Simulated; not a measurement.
Reactions of GeH12Si4 (`[SiH3][SiH2][SiH2][SiH2][GeH3]`).

Program: an electronic-structure code. Geometries: PBE0-D4/def2-TZVP. ΔE: electronic, gas phase. CCSD(T)/CBS is the MP2 limit (def2-TZVPP, def2-QZVPP) plus CCSD(T) − MP2 in def2-TZVPP, frozen cores. This one scheme is used for every species, atoms too. DFT in def2-TZVPP. B3LYP here is the variant with VWN-RPA as its local correlation; programs differ in this. Open shells (•) are unrestricted, without spin–orbit coupling. Spin–orbit coupling would lower the free atoms: a little for Si; clearly for Ge. def2 core potentials past Kr. Bonds to As, Ge, I are less sure, by a few kJ/mol each and by 10 to 20 or more in all where they break to atoms, as the def2 sets lack core-valence functions. Scalar relativity is left out up to krypton. Each species was taken in one conformer, which may not be the lowest.

```tsv
reaction	MP2/CBS(def2) (kJ/mol)	B3LYP-D4 (kJ/mol)	CCSD(T)/CBS(def2) (kJ/mol)
`[SiH3][SiH2][SiH2][SiH2][GeH3]` → Ge• + 12 H• + 4 Si•	4740	4801	4826
`[SiH3][SiH2][SiH2][SiH2][GeH3]` + `N=CBO` → `OB/C=[N]/[GeH3]` + `[SiH3][SiH2][SiH2][SiH3]`	39	39	42
`[SiH3][SiH2][SiH2][SiH2][GeH3]` + `[NH2][AlH2]` → `[AlH2][NH][SiH2][GeH3]` + `[SiH3][SiH2][SiH3]`	-34	-30	-31
`[SiH3][SiH2][SiH2][SiH2][GeH3]` + GeH₄ → `[GeH3][SiH2][SiH2][SiH2][GeH3]` + SiH₄	-21	-16	-17
`[SiH3][SiH2][SiH2][SiH2][GeH3]` + H₂ → `[SiH3][SiH2][SiH2][GeH3]` + SiH₄	-7	-10	-9
`[SiH3][SiH2][SiH2][SiH2][GeH3]` + HI → `[SiH3][SiH2]I` + `[SiH3][SiH2][GeH3]`	-83	-65	-72
`[SiH3][SiH2][SiH2][SiH2][GeH3]` + NH₃ → `N[SiH2][SiH2][SiH3]` + `[SiH3][GeH3]`	-20	-19	-17
`[SiH3][SiH2][SiH2][SiH2][GeH3]` + H₂S → `S[SiH2][SiH2][GeH3]` + `[SiH3][SiH3]`	-45	-38	-39
`[SiH3][SiH2][SiH2][SiH2][GeH3]` + `O[AsH2]` → `O[AsH][SiH3]` + `[SiH3][SiH2][SiH2][GeH3]`	-16	-13	-12
`[SiH3][SiH2][SiH2][SiH2][GeH3]` + `NCS` → `SC[NH][GeH3]` + `[SiH3][SiH2][SiH2][SiH3]`	12	14	15
```

Largest T1 diagnostic: 0.014, for `N=CBO`.

Wall times of runs on species here (2 to 17 atoms): PBE0-D4/def2-TZVPP single point (25 runs), 0.05 to 5.5 s each on 2 to 8 threads, plus one NVIDIA H100 GPU for 2 of the runs; PBE0-D4/def2-TZVP vibrational analysis (19 runs), 0.15 s to 3.4 min each on 2 to 8 threads. They ran on various AMD EPYC, Arm Neoverse and Intel Xeon processors (where recorded). Some hosts and some GPUs were shared, so the times are rough. The program was a development build.
